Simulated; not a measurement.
S3+, 13 electrons, occupied as [Ne] 3s2 3p0.75 4f0.25 (fractional occupations, a model configuration). Method: scalar-relativistic Kohn-Sham, SCAN, spin-polarised, spherical densities, finite nucleus; open shells are filled with parallel spins first; meta-GGA in the generalised Kohn-Sham scheme; Fermi nuclear charge, rms radius 3.2611 fm; computed with a radial shooting solver on a logarithmic mesh with Libxc functionals.

Unscreened Slater integrals over Kohn-Sham orbitals (hartree). They are taken over the spin-up orbitals.

\begin{tabular}{lr}
integral & value \\ \hline
F0(4f,4f) & 0.18164 \\
F2(4f,4f) & 0.10048 \\
F4(4f,4f) & 0.066852 \\
F6(4f,4f) & 0.049376 \\
F0(4f,3p) & 0.22639 \\
F2(4f,3p) & 0.048741 \\
G2(4f,3p) & 0.019447 \\
G4(4f,3p) & 0.012711 \\
F0(4f,3s) & 0.22697 \\
G3(4f,3s) & 0.011313 \\
F0(4f,2p) & 0.22814 \\
F2(4f,2p) & 0.0046292 \\
G2(4f,2p) & 0.00012661 \\
G4(4f,2p) & 8.0774e-05 \\
F0(3p,3p) & 0.54816 \\
F2(3p,3p) & 0.28241 \\
F0(3p,3s) & 0.56973 \\
G1(3p,3s) & 0.38398 \\
F0(3p,2p) & 0.73767 \\
F2(3p,2p) & 0.13568 \\
G0(3p,2p) & 0.055760 \\
G2(3p,2p) & 0.055757 \\
F0(3s,3s) & 0.59443 \\
F0(3s,2p) & 0.78281 \\
G1(3s,2p) & 0.061253 \\
F0(2p,2p) & 2.0870 \\
F2(2p,2p) & 0.96680 \\
\end{tabular}

Derived for the open shells (J is the average intra-shell exchange parameter used in DFT+U). 3p: J = F2/5 = 0.05648 hartree. 4f: F4/F2 = 0.665, F6/F2 = 0.491, J = (286 F2 + 195 F4 + 250 F6)/6435 = 0.008410 hartree.

Time and hardware: the run behind this took 1.1 s of wall time on one thread (processor not recorded).
